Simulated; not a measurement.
All-electron atom: Tm in [Xe] 4f13.25 6s1.75 (fractional occupations, a model configuration). All-electron calculation, Dirac Kohn-Sham, PBE, spin-unpolarised, spherical densities, point nucleus; open shells are shared between the two j in proportion to 2j + 1. Program: a radial shooting solver on a logarithmic mesh with Libxc functionals.

Normalised radial functions P(r) = r R(r) (large component), r in bohr:

| r | 4d5/2 | 6s1/2 | 4f5/2 |
|---|---|---|---|
| 0.00136 | 0.0000 | 0.0169 | 0.0000 |
| 0.001858 | 0.0000 | 0.0212 | 0.0000 |
| 0.002538 | 0.0001 | 0.0263 | 0.0000 |
| 0.003468 | 0.0003 | 0.0319 | 0.0000 |
| 0.004738 | 0.0007 | 0.0375 | 0.0000 |
| 0.006472 | 0.0018 | 0.0420 | 0.0000 |
| 0.008842 | 0.0042 | 0.0438 | 0.0000 |
| 0.01208 | 0.0098 | 0.0402 | 0.0001 |
| 0.0165 | 0.0224 | 0.0284 | 0.0003 |
| 0.02255 | 0.0493 | 0.0060 | 0.0010 |
| 0.0308 | 0.1036 | -0.0253 | 0.0030 |
| 0.04208 | 0.2042 | -0.0565 | 0.0085 |
| 0.05749 | 0.3687 | -0.0688 | 0.0230 |
| 0.07853 | 0.5903 | -0.0407 | 0.0581 |
| 0.1073 | 0.7950 | 0.0285 | 0.1348 |
| 0.1466 | 0.8126 | 0.0930 | 0.2807 |
| 0.2002 | 0.4418 | 0.0755 | 0.5127 |
| 0.2736 | -0.3312 | -0.0425 | 0.8012 |
| 0.3737 | -1.1431 | -0.1426 | 1.0487 |
| 0.5106 | -1.4652 | -0.0741 | 1.1324 |
| 0.6975 | -1.1596 | 0.1261 | 1.0139 |
| 0.9529 | -0.6062 | 0.2408 | 0.7728 |
| 1.302 | -0.2053 | 0.1211 | 0.5155 |
| 1.779 | -0.0416 | -0.1691 | 0.3061 |
| 2.43 | -0.0044 | -0.4398 | 0.1646 |
| 3.319 | -0.0002 | -0.5501 | 0.0822 |
| 4.535 | 0.0000 | -0.4707 | 0.0381 |
| 6.195 | 0.0000 | -0.2758 | 0.0153 |
| 8.464 | 0.0000 | -0.1072 | 0.0050 |
| 11.56 | 0.0000 | -0.0246 | 0.0012 |

4d5/2: eigenvalue -166.10 eV, 1 radial node at r = 0.243 bohr, <r> = 0.577 bohr, 90 % of the charge inside 0.868 bohr. 6s1/2: eigenvalue -3.624 eV, 5 radial nodes at r = 0.0241, 0.0957, 0.248, 0.578, 1.50 bohr, <r> = 4.07 bohr, 90 % of the charge inside 6.09 bohr. 4f5/2: eigenvalue -2.158 eV, 0 radial nodes, <r> = 0.815 bohr, 90 % of the charge inside 1.43 bohr.

Cost: the run behind this needed 0.91 s on one thread of Arm Neoverse V2. The host was shared with other jobs, which can slow a run.
